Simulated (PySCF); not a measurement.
Structure problem from calculated spectra and properties.

Formula: C7H6N2O.

| Item | Value |
| --- | --- |
| 1H NMR | chemical shifts (computed TMS as zero) by class: 8.77 (1 H), 8.61 (1 H), 7.40 (1 H), 5.68 (1 H), 3.95 (2 H) ppm [GIAO PBE0/pcSseg-1] |
| Rotational structure | rotational constants A, B, C: 4.028, 1.035, 0.824 GHz [GFN2-xTB] |
| Triplet | lowest triplet excitation (Tamm–Dancoff): 3.61 eV [TDA PBE0/def2-SVPD] |
| NMR, other nuclei | isotropic shieldings of nuclei other than C and H, by class: -62 (1 N), 197 (1 N), 100 (1 O) ppm [GIAO PBE0/pcSseg-1] |
| 13C NMR | chemical shifts (computed TMS as zero) by class: 165.8 (1 C), 153.6 (1 C), 148.7 (1 C), 144.2 (1 C), 135.4 (1 C), 116.7 (1 C), 83.2 (1 C) ppm [GIAO PBE0/pcSseg-1] |
| Polarisability | 99.6 au [PBE0/def2-SVPD] |

Electronic properties: PySCF, gas phase, density fitting. Levels stand in brackets. Isolated species at its GFN2-xTB geometry, gas phase. Each NMR value is the plain mean over a class of atoms that symmetry, rotation or inversion makes alike.

**Question.** What is the compound? Reason from the data.

**Answer.** Numbering: `[NH2:1][c:2]1[cH:3][c:4]2[cH:5][cH:6][n:7][cH:8][c:9]2[o:10]1`. Its formula, C7H6N2O, gives 6 degrees of unsaturation: 2 rings and 4 π bonds in the structure found (Kekulé form). 7 carbons fall into 7 classes; from least to most shielded: aromatic carbon bearing nitrogen [C2] (165.8 ppm), ring-fusion aromatic carbon [C9] (153.6 ppm), aromatic CH next to a ring nitrogen [C6] (148.7 ppm), ring-fusion aromatic carbon [C4] (144.2 ppm), aromatic CH next to a ring nitrogen [C8] (135.4 ppm), aromatic CH carbon [C5] (116.7 ppm), aromatic CH carbon [C3] (83.2 ppm). Hydrogen classes from least to most shielded: 1 H on an aromatic CH next to a ring nitrogen, C8 (8.77 ppm), 1 H on an aromatic CH next to a ring nitrogen, C6 (8.61 ppm), 1 H on an aromatic CH carbon, C5 (7.40 ppm), 1 H on an aromatic CH carbon, C3 (5.68 ppm), 2 H on an aniline-type nitrogen, N1 (3.95 ppm). The other shieldings belong to: -62 ppm, pyridine-type nitrogen [N7]; 197 ppm, aniline-type nitrogen [N1]; 100 ppm, furan-type oxygen [O10]. By its constants the optimised geometry is an asymmetric top. Structure: `Nc1cc2ccncc2o1`. Computed isomers that give other values at the same levels: `Nc1coc2cnccc12` (13C chemical shifts (computed TMS as zero) by class: 157.1 (1 C), 146.0 (1 C), 139.0 (1 C), 135.8 (1 C), 134.0 (1 C), 132.5 (1 C), 116.0 (1 C) ppm); `N#Cc1nocc1C1CC1` (13C chemical shifts (computed TMS as zero) by class: 158.2 (1 C), 144.7 (1 C), 140.9 (1 C), 116.1 (1 C), 17.4 (2 C), 7.0 (1 C) ppm); `C#Cc1nnc(C2CC2)o1` (13C chemical shifts (computed TMS as zero) by class: 177.5 (1 C), 155.3 (1 C), 94.4 (1 C), 74.7 (1 C), 14.7 (2 C), 10.3 (1 C) ppm). The assignments are read from this structure; whether some other isomer fits the data as well wasn't checked.

Shape of the structure used: `[NH2:1][c:2]1[cH:3][c:4]2[cH:5][cH:6][n:7][cH:8][c:9]2[o:10]1`: H–N1–C2–C3 26°, H–N1–C2–C3 166°.

Wall times with 16 atoms in the input: TDDFT PBE0/def2-SVPD, 32 s; PBE0/pcSseg-1 NMR shielding (4 runs), 22 to 94 s each. They ran on one thread of Arm Neoverse V2 or Intel Xeon at 2.7 GHz (where recorded). This isn't a like-for-like benchmark. Some hosts were shared with other jobs.
